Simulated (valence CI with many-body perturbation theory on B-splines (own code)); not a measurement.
The numbers below are computed, except where a source is named.
Hyperfine factors and g values of Md⁵¹⁺

Level of theory: valence CI with perturbative core correlation (CI+MBPT): four valence electrons over a frozen Dirac-Fock core [Kr] 4d10, radial functions for each j: 7 s, 7 p, 7 d, 7 f, 4 g, 2 h, with the one-electron correlation potential Σ1 (screened to all orders), the two-electron term Σ2, the three-electron term Σ3, Breit, model QED; selected single and double excitations, second order for the rest, scaled by the run's own slope (own B-spline code, finite nucleus).

No measured spectrum was set against this ion. As an estimate, large intervals hold to a few tenths of a per cent, small ones and those within an open d or f shell to about a per cent. The list stops below the first excitations out of the core.

A/g_I is the dipole constant over the nuclear g factor μ/I (μ in nuclear magnetons, uniformly magnetised nucleus), B/Q the quadrupole constant per barn. Both hold the static response of the core; the bare values leave it out. Large factors of s and p1/2 electrons are usually good to 5 to 10 %; those of open d and f shells near neutrality can be off by tens of per cent, and small factors of p3/2, d and f electrons come from cancelling terms and can be off by a factor of two or in sign, in half-filled shells by more. B is blank for J = 1/2, where it vanishes, and for nearly pure S terms. Energies count from the lowest level. Levels with J = 0 are left out.

Levels are named by their leading jj configuration (3d3/2^4 stands for four electrons in 3d with j = 3/2), which in mixed levels can hold well under half, so a name can repeat and another be missing. Letters in brackets count levels of one name in rising energy.

| Level | E (eV) | g | A/g_I (MHz) | A/g_I bare | B/Q (MHz/b) | B/Q bare |
| --- | --- | --- | --- | --- | --- | --- |
| (4f5/2^4) J=4 | 0.000 | 0.774 | 19300 | 18800 | -14500 | -13200 |
| (4f5/2^4) J=2 | 6.349 | 0.854 | 18400 | 18300 | 12500 | 11500 |
| (4f5/2^3 4f7/2) J=5 [a] | 20.425 | 0.941 | 14700 | 14800 | -10200 | -9370 |
| (4f5/2^3 4f7/2) J=4 [a] | 24.158 | 0.948 | 15400 | 15600 | -13800 | -12500 |
| (4f5/2^3 4f7/2) J=1 [a] | 25.625 | 0.260 | 36100 | 33900 | 2890 | 2600 |
| (4f5/2^3 4f7/2) J=6 [a] | 26.054 | 0.965 | 14500 | 14700 | -526 | -573 |
| (4f5/2^3 4f7/2) J=7 | 27.094 | 0.981 | 14300 | 14600 | 9880 | 8800 |
| (4f5/2^3 4f7/2) J=3 [a] | 27.386 | 0.951 | 15400 | 15600 | -12700 | -11500 |
| (4f5/2^3 4f7/2) J=8 | 27.774 | 0.994 | 14000 | 14400 | 20600 | 18400 |
| (4f5/2^3 4f7/2) J=2 [a] | 27.819 | 0.775 | 20000 | 19600 | -6230 | -5560 |
| (4f5/2^3 4f7/2) J=3 [b] | 28.643 | 1.063 | 11400 | 11900 | 15000 | 13600 |
| (4f5/2^3 4f7/2) J=2 [b] | 30.102 | 1.302 | 5370 | 6940 | -5760 | -5470 |
| (4f5/2^3 4f7/2) J=5 [b] | 32.556 | 1.048 | 12200 | 12800 | 2640 | 2080 |
| (4f5/2^3 4f7/2) J=4 [b] | 36.333 | 1.112 | 10400 | 11200 | 20300 | 18200 |
| (4f5/2^3 4f7/2) J=1 [b] | 39.188 | 1.492 | -2840 | -935 | 5340 | 4800 |
| (4f5/2^3 4f7/2) J=4 [c] | 41.676 | 1.087 | 11200 | 11900 | 3680 | 3200 |
| (4f5/2^3 4f7/2) J=6 [b] | 42.354 | 1.049 | 12400 | 13000 | 20100 | 18000 |
| (4f5/2^2 4f7/2^2) J=6 [a] | 44.522 | 1.008 | 12500 | 12800 | -4610 | -4240 |
| (4f5/2^3 4f7/2) J=5 [c] | 44.998 | 1.116 | 11000 | 11900 | 31200 | 28300 |
| (4f5/2^3 4f7/2) J=2 [c] | 45.360 | 1.260 | 5180 | 6410 | 14200 | 12900 |
| (4f5/2^3 4f7/2) J=3 [c] | 45.404 | 1.146 | 9190 | 10100 | 2440 | 2070 |
| (4f5/2^2 4f7/2^2) J=7 [a] | 47.534 | 1.044 | 12000 | 12500 | 2000 | 1660 |
| (4f5/2^2 4f7/2^2) J=8 [a] | 48.988 | 1.058 | 11900 | 12500 | 10500 | 9210 |
| (4f5/2^2 4f7/2^2) J=4 [a] | 49.815 | 0.996 | 13900 | 14300 | -13400 | -12100 |
| (4f5/2^2 4f7/2^2) J=5 [a] | 50.287 | 1.069 | 10800 | 11300 | -4140 | -3920 |
| (4f5/2^2 4f7/2^2) J=2 [a] | 50.836 | 0.976 | 14000 | 14300 | 2690 | 2330 |
| (4f5/2^2 4f7/2^2) J=3 [a] | 51.236 | 0.956 | 14500 | 14600 | -10300 | -9360 |
| (4f5/2^2 4f7/2^2) J=1 [a] | 52.453 | 1.008 | 13700 | 14100 | -1750 | -1640 |
| (4f5/2^2 4f7/2^2) J=2 [b] | 52.918 | 1.305 | 3630 | 4980 | 1060 | 956 |
| (4f5/2^2 4f7/2^2) J=9 | 53.158 | 1.030 | 12500 | 13000 | 30400 | 27500 |
| (4f5/2^2 4f7/2^2) J=8 [b] | 53.671 | 1.008 | 13100 | 13400 | 16100 | 14600 |
| (4f5/2^2 4f7/2^2) J=4 [b] | 54.118 | 1.196 | 6970 | 7940 | 2740 | 2220 |
| (4f5/2^2 4f7/2^2) J=5 [b] | 55.103 | 1.036 | 12900 | 13400 | -4550 | -4120 |
| (4f5/2^2 4f7/2^2) J=6 [b] | 55.342 | 1.030 | 12500 | 13000 | 369 | 299 |
| (4f5/2^2 4f7/2^2) J=2 [c] | 55.385 | 0.726 | 22500 | 21900 | 1310 | 1360 |
| (4f5/2^2 4f7/2^2) J=4 [c] | 56.601 | 1.054 | 10400 | 10800 | 15200 | 13900 |
| (4f5/2^2 4f7/2^2) J=3 [b] | 56.688 | 1.132 | 8660 | 9370 | 9050 | 8220 |
| (4f5/2^2 4f7/2^2) J=7 [b] | 56.695 | 1.037 | 12700 | 13200 | 9420 | 8510 |

Time and hardware: the run behind this needed 2.2 min on one thread of Intel Xeon at 2.3 GHz. The host was shared, so the time is rough.
